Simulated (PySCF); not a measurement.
PySCF input file for CH₆ClFOSi₂, SMILES O[C@H]([SiH3])[Si@@H](F)Cl, PBE/def2-TZVP. Geometry: B3LYP-D3(BJ)/def2-SVP. The structure was generated by enumeration; whether it is a known compound was not checked. One conformer was computed; it need not be the lowest.

```python
import numpy as np
from pyscf import gto, scf, dft, lo
from pyscf.data import radii
from pyscf.prop.polarizability import rks as pol

mol = gto.M(
    atom='''
    O     0.53663741   -1.82734413   -0.20820074
    C     0.89706581   -0.47660615   -0.53677260
    Si    2.30114279    0.10794262    0.62466696
    Si   -0.61244806    0.63698617   -0.59769478
    F    -1.59666790    0.24409651   -1.82497405
    Cl   -1.64168955    0.25374857    1.16452943
    H    -0.00414436   -1.79966747    0.59603060
    H     1.31435834   -0.49875226   -1.56091976
    H     2.69820330    1.51375705    0.31236777
    H     1.80476077    0.03667439    2.02783240
    H     3.47059941   -0.79716197    0.46150313
    H    -0.32226432    2.08394256   -0.70041729
    ''',
    basis='def2-TZVP',
    charge=0,
    spin=0,
    max_memory=1600,
    verbose=4,
)
mf = dft.RKS(mol, xc='pbe').density_fit(auxbasis='def2-universal-jkfit')
mf.grids.level = 3
mf.conv_tol = 1e-10
mf.max_cycle = 100
mf.kernel()
mf.analyze()

# [left out here: the lines that compute and print the populations, bond orders and multipoles]
```

Program output:

```
PySCF version 2.14.0

[INPUT] verbose = 4
[INPUT] num. atoms = 12
[INPUT] num. electrons = 74
[INPUT] charge = 0
[INPUT] spin (= nelec alpha-beta = 2S) = 0
[INPUT] symmetry False subgroup None
[INPUT] Mole.unit = angstrom
[INPUT] Symbol           X                Y                Z      unit          X                Y                Z       unit  Magmom
[INPUT]  1 O      0.536637410000  -1.827344130000  -0.208200740000 AA    1.014097733096  -3.453179941032  -0.393442377532 Bohr   0.0
[INPUT]  2 C      0.897065810000  -0.476606150000  -0.536772600000 AA    1.695208696611  -0.900655092783  -1.014353205171 Bohr   0.0
[INPUT]  3 Si     2.301142790000   0.107942620000   0.624666960000 AA    4.348529646618   0.203981988968   1.180449473465 Bohr   0.0
[INPUT]  4 Si    -0.612448060000   0.636986170000  -0.597694780000 AA   -1.157359098921   1.203729406436  -1.129479440282 Bohr   0.0
[INPUT]  5 F     -1.596667900000   0.244096510000  -1.824974050000 AA   -3.017265042884   0.461275551862  -3.448701138938 Bohr   0.0
[INPUT]  6 Cl    -1.641689550000   0.253748570000   1.164529430000 AA   -3.102343631060   0.479515301800   2.200641686696 Bohr   0.0
[INPUT]  7 H     -0.004144360000  -1.799667470000   0.596030600000 AA   -0.007831705362  -3.400878633589   1.126334595860 Bohr   0.0
[INPUT]  8 H      1.314358340000  -0.498752260000  -1.560919760000 AA    2.483777292138  -0.942505175408  -2.949710848822 Bohr   0.0
[INPUT]  9 H      2.698203300000   1.513757050000   0.312367770000 AA    5.098865265398   2.860586243630   0.590289535441 Bohr   0.0
[INPUT] 10 H      1.804760770000   0.036674390000   2.027832400000 AA    3.410503575659   0.069304552885   3.832047862519 Bohr   0.0
[INPUT] 11 H      3.470599410000  -0.797161970000   0.461503130000 AA    6.558482372977  -1.506417800219   0.872114521330 Bohr   0.0
[INPUT] 12 H     -0.322264320000   2.083942560000  -0.700417290000 AA   -0.608991304519   3.938080697725  -1.323596851010 Bohr   0.0

nuclear repulsion = 459.165759541856
[...]
MO #229 energy= 8.40035488113865   occ= 0
MO #230 energy= 8.41607611415283   occ= 0
MO #231 energy= 8.57784291429283   occ= 0
MO #232 energy= 10.5492799336939   occ= 0
MO #233 energy= 10.5660136927782   occ= 0
MO #234 energy= 10.6950251974516   occ= 0
MO #235 energy= 10.8949413328774   occ= 0
MO #236 energy= 11.3824872514686   occ= 0
MO #237 energy= 21.9418815151583   occ= 0
MO #238 energy= 24.7828156167749   occ= 0
MO #239 energy= 43.4152633093897   occ= 0
MO #240 energy= 56.4509262632292   occ= 0
 ** Mulliken pop on meta-lowdin orthogonal AOs  **
 ** Mulliken pop  **
pop of  0 O 1s            1.99993
pop of  0 O 2s            1.65368
pop of  0 O 3s            0.00424
pop of  0 O 4s            0.00047
pop of  0 O 5s            0.00005
pop of  0 O 2px           1.75552
pop of  0 O 2py           1.45610
pop of  0 O 2pz           1.60137
pop of  0 O 3px           0.00772
pop of  0 O 3py           0.00405
pop of  0 O 3pz           0.00600
pop of  0 O 4px           0.00024
pop of  0 O 4py           0.00009
pop of  0 O 4pz           0.00023
pop of  0 O 3dxy          0.00168
pop of  0 O 3dyz          0.00175
pop of  0 O 3dz^2         0.00213
pop of  0 O 3dxz          0.00292
pop of  0 O 3dx2-y2       0.00224
pop of  0 O 4dxy          0.00010
pop of  0 O 4dyz          0.00012
pop of  0 O 4dz^2         0.00010
pop of  0 O 4dxz          0.00020
pop of  0 O 4dx2-y2       0.00011
pop of  0 O 4f-3          0.00005
pop of  0 O 4f-2          0.00007
pop of  0 O 4f-1          0.00002
pop of  0 O 4f+0          0.00006
pop of  0 O 4f+1          0.00040
pop of  0 O 4f+2          0.00019
pop of  0 O 4f+3          0.00006
pop of  1 C 1s            1.99986
pop of  1 C 2s            1.08576
pop of  1 C 3s            0.00198
pop of  1 C 4s            0.00263
pop of  1 C 5s            0.00028
pop of  1 C 2px           1.18917
pop of  1 C 2py           0.88561
pop of  1 C 2pz           1.15235
pop of  1 C 3px           0.00123
pop of  1 C 3py           0.00400
pop of  1 C 3pz           0.00216
pop of  1 C 4px           0.00176
pop of  1 C 4py           0.00115
pop of  1 C 4pz           0.00080
pop of  1 C 3dxy          0.00409
pop of  1 C 3dyz          0.00329
pop of  1 C 3dz^2         0.00160
pop of  1 C 3dxz          0.00125
pop of  1 C 3dx2-y2       0.00201
pop of  1 C 4dxy          0.00021
pop of  1 C 4dyz          0.00044
pop of  1 C 4dz^2         0.00039
pop of  1 C 4dxz          0.00046
pop of  1 C 4dx2-y2       0.00060
pop of  1 C 4f-3          0.00046
pop of  1 C 4f-2          0.00018
pop of  1 C 4f-1          0.00009
pop of  1 C 4f+0          0.00034
pop of  1 C 4f+1          0.00066
pop of  1 C 4f+2          0.00009
pop of  1 C 4f+3          0.00023
pop of  2 Si 1s           1.99998
pop of  2 Si 2s           1.99955
pop of  2 Si 3s           1.10081
pop of  2 Si 4s           0.00347
pop of  2 Si 5s           0.00025
pop of  2 Si 2px          1.99978
pop of  2 Si 2py          1.99978
pop of  2 Si 2pz          1.99978
pop of  2 Si 3px          0.78788
pop of  2 Si 3py          0.83703
pop of  2 Si 3pz          0.80546
pop of  2 Si 4px          0.00688
pop of  2 Si 4py          0.00978
pop of  2 Si 4pz          0.00766
pop of  2 Si 5px          0.00073
pop of  2 Si 5py          0.00061
pop of  2 Si 5pz          0.00058
pop of  2 Si 6px          0.00009
pop of  2 Si 6py          0.00008
pop of  2 Si 6pz          0.00009
pop of  2 Si 3dxy         0.00488
pop of  2 Si 3dyz         0.00189
pop of  2 Si 3dz^2        0.00648
pop of  2 Si 3dxz         0.00510
pop of  2 Si 3dx2-y2      0.00542
pop of  2 Si 4dxy         0.00232
pop of  2 Si 4dyz         0.00035
pop of  2 Si 4dz^2        0.00261
pop of  2 Si 4dxz         0.00084
pop of  2 Si 4dx2-y2      0.00127
pop of  2 Si 4f-3         0.00065
pop of  2 Si 4f-2         0.00009
pop of  2 Si 4f-1         0.00021
pop of  2 Si 4f+0         0.00057
pop of  2 Si 4f+1         0.00054
pop of  2 Si 4f+2         0.00005
pop of  2 Si 4f+3         0.00045
pop of  3 Si 1s           1.99998
pop of  3 Si 2s           1.99958
pop of  3 Si 3s           0.99624
pop of  3 Si 4s           0.00746
pop of  3 Si 5s           0.00043
pop of  3 Si 2px          1.99980
pop of  3 Si 2py          1.99981
pop of  3 Si 2pz          1.99978
pop of  3 Si 3px          0.58418
pop of  3 Si 3py          0.79472
pop of  3 Si 3pz          0.47711
pop of  3 Si 4px          0.01130
pop of  3 Si 4py          0.01342
pop of  3 Si 4pz          0.01349
pop of  3 Si 5px          0.00144
pop of  3 Si 5py          0.00089
pop of  3 Si 5pz          0.00158
pop of  3 Si 6px          0.00015
pop of  3 Si 6py          0.00011
pop of  3 Si 6pz          0.00012
pop of  3 Si 3dxy         0.01009
pop of  3 Si 3dyz         0.01209
pop of  3 Si 3dz^2        0.01526
pop of  3 Si 3dxz         0.00994
pop of  3 Si 3dx2-y2      0.00948
pop of  3 Si 4dxy         0.00177
pop of  3 Si 4dyz         0.00122
pop of  3 Si 4dz^2        0.00369
pop of  3 Si 4dxz         0.00484
pop of  3 Si 4dx2-y2      0.00370
pop of  3 Si 4f-3         0.00089
pop of  3 Si 4f-2         0.00051
pop of  3 Si 4f-1         0.00052
pop of  3 Si 4f+0         0.00124
pop of  3 Si 4f+1         0.00135
pop of  3 Si 4f+2         0.00072
pop of  3 Si 4f+3         0.00052
pop of  4 F 1s            1.99995
pop of  4 F 2s            1.84887
pop of  4 F 3s            0.00206
pop of  4 F 4s            0.00053
pop of  4 F 5s            0.00006
pop of  4 F 2px           1.86084
pop of  4 F 2py           1.91353
pop of  4 F 2pz           1.82552
pop of  4 F 3px           0.00153
pop of  4 F 3py           0.00276
pop of  4 F 3pz           0.00111
pop of  4 F 4px           0.00045
pop of  4 F 4py           0.00019
pop of  4 F 4pz           0.00063
pop of  4 F 3dxy          0.00095
pop of  4 F 3dyz          0.00138
pop of  4 F 3dz^2         0.00197
pop of  4 F 3dxz          0.00302
pop of  4 F 3dx2-y2       0.00098
pop of  4 F 4dxy          0.00017
pop of  4 F 4dyz          0.00024
pop of  4 F 4dz^2         0.00034
pop of  4 F 4dxz          0.00057
pop of  4 F 4dx2-y2       0.00017
pop of  4 F 4f-3          0.00001
pop of  4 F 4f-2          0.00005
pop of  4 F 4f-1          0.00003
pop of  4 F 4f+0          0.00004
pop of  4 F 4f+1          0.00009
pop of  4 F 4f+2          0.00006
pop of  4 F 4f+3          0.00001
pop of  5 Cl 1s           1.99999
pop of  5 Cl 2s           1.99963
pop of  5 Cl 3s           1.86651
pop of  5 Cl 4s           0.00146
pop of  5 Cl 5s           0.00022
pop of  5 Cl 2px          1.99989
pop of  5 Cl 2py          1.99989
pop of  5 Cl 2pz          1.99988
pop of  5 Cl 3px          1.83005
pop of  5 Cl 3py          1.90496
pop of  5 Cl 3pz          1.65245
pop of  5 Cl 4px          0.00133
pop of  5 Cl 4py          0.00175
pop of  5 Cl 4pz          0.00193
pop of  5 Cl 5px          0.00025
pop of  5 Cl 5py          0.00018
pop of  5 Cl 5pz          0.00046
pop of  5 Cl 6px          0.00009
pop of  5 Cl 6py          0.00014
pop of  5 Cl 6pz          0.00012
pop of  5 Cl 3dxy         0.00160
pop of  5 Cl 3dyz         0.00303
pop of  5 Cl 3dz^2        0.00623
pop of  5 Cl 3dxz         0.00728
pop of  5 Cl 3dx2-y2      0.00166
pop of  5 Cl 4dxy         0.00017
pop of  5 Cl 4dyz         0.00035
pop of  5 Cl 4dz^2        0.00040
pop of  5 Cl 4dxz         0.00046
pop of  5 Cl 4dx2-y2      0.00016
pop of  5 Cl 4f-3         0.00003
pop of  5 Cl 4f-2         0.00023
pop of  5 Cl 4f-1         0.00021
pop of  5 Cl 4f+0         0.00031
pop of  5 Cl 4f+1         0.00063
pop of  5 Cl 4f+2         0.00024
pop of  5 Cl 4f+3         0.00003
pop of  6 H 1s            0.64760
pop of  6 H 2s            0.00699
pop of  6 H 3s            0.00608
pop of  6 H 2px           0.00181
pop of  6 H 2py           0.00106
pop of  6 H 2pz           0.00122
pop of  7 H 1s            0.84315
pop of  7 H 2s            0.00413
pop of  7 H 3s            0.00273
pop of  7 H 2px           0.00034
pop of  7 H 2py           0.00014
pop of  7 H 2pz           0.00061
pop of  8 H 1s            1.07125
pop of  8 H 2s            0.00323
pop of  8 H 3s            0.00081
pop of  8 H 2px           0.00027
pop of  8 H 2py           0.00295
pop of  8 H 2pz           0.00016
pop of  9 H 1s            1.06744
pop of  9 H 2s            0.00328
pop of  9 H 3s            0.00057
pop of  9 H 2px           0.00041
pop of  9 H 2py           0.00002
pop of  9 H 2pz           0.00290
pop of  10 H 1s           1.05575
pop of  10 H 2s           0.00380
pop of  10 H 3s           0.00041
pop of  10 H 2px          0.00189
pop of  10 H 2py          0.00131
pop of  10 H 2pz          0.00008
pop of  11 H 1s           1.08410
pop of  11 H 2s           0.00455
pop of  11 H 3s           0.00133
pop of  11 H 2px          0.00022
pop of  11 H 2py          0.00439
pop of  11 H 2pz          0.00033
 [note: PySCF takes these on meta-Lowdin orbitals]
 ** Mulliken atomic charges  **
charge of    0O =     -0.50187
charge of    1C =     -0.34512
charge of    2Si =      0.40602
charge of    3Si =      1.02056
charge of    4F =     -0.46809
charge of    5Cl =     -0.28417
charge of    6H =      0.33524
charge of    7H =      0.14889
charge of    8H =     -0.07866
charge of    9H =     -0.07462
charge of   10H =     -0.06325
charge of   11H =     -0.09492
Dipole moment(X, Y, Z, Debye):  1.18385,  0.99234,  0.42796
Mulliken charges [-0.3801 -0.1163  0.1052  0.5243 -0.2642 -0.2245  0.3023  0.1191 -0.0224
 -0.0127 -0.0054 -0.0252] spin [0. 0. 0. 0. 0. 0. 0. 0. 0. 0. 0. 0.]
lowdin charges [ 0.0031 -0.5806  0.2378 -0.1429  0.0229  0.2377  0.1654  0.1617 -0.0273
 -0.026  -0.0234 -0.0283] spin [0. 0. 0. 0. 0. 0. 0. 0. 0. 0. 0. 0.]
meta_lowdin charges [-0.5019 -0.3451  0.406   1.0206 -0.4681 -0.2842  0.3352  0.1489 -0.0787
 -0.0746 -0.0633 -0.0949] spin [0. 0. 0. 0. 0. 0. 0. 0. 0. 0. 0. 0.]
IAO charges [-0.5249 -0.4735  0.5385  1.1681 -0.503  -0.3046  0.3525  0.1775 -0.1086
 -0.102  -0.0897 -0.1304] spin [0. 0. 0. 0. 0. 0. 0. 0. 0. 0. 0. 0.]
bond order O1-C2: Mayer 0.987, Wiberg (Lowdin) 1.535
bond order O1-Si3: Mayer 0.063, Wiberg (Lowdin) 0.163
bond order C2-Si3: Mayer 0.969, Wiberg (Lowdin) 1.127
bond order O1-Si4: Mayer 0.079, Wiberg (Lowdin) 0.159
bond order C2-Si4: Mayer 0.993, Wiberg (Lowdin) 1.127
bond order Si3-Si4: Mayer 0.064, Wiberg (Lowdin) 0.178
bond order Si4-F5: Mayer 1.164, Wiberg (Lowdin) 1.739
bond order Si4-Cl6: Mayer 1.140, Wiberg (Lowdin) 1.783
bond order O1-H7: Mayer 0.876, Wiberg (Lowdin) 1.007
bond order C2-H8: Mayer 0.892, Wiberg (Lowdin) 0.808
bond order Si3-H9: Mayer 0.928, Wiberg (Lowdin) 0.945
bond order Si3-H10: Mayer 0.941, Wiberg (Lowdin) 0.950
bond order Si3-H11: Mayer 0.948, Wiberg (Lowdin) 0.948
bond order Si4-H12: Mayer 0.910, Wiberg (Lowdin) 0.908
dipole / D [1.1838 0.9923 0.428 ] traceless quadrupole (Buckingham) / D A [[-0.8712  1.9872 -4.0695]
 [ 1.9872 -0.6223 -3.9998]
 [-4.0695 -3.9998  1.4936]]
ESP charges [-0.4786 -0.0886  0.0663  0.221  -0.1687 -0.0974  0.3773  0.2078 -0.0283
 -0.0231 -0.0006  0.0129]
Isotropic polarizability 81.3347285124
Polarizability anisotropy 15.1398418561
 [note: in bohr^3; PySCF takes this from the diagonal elements only, so it depends on the axes; the full tensor's anisotropy is larger]
```

The run converged.
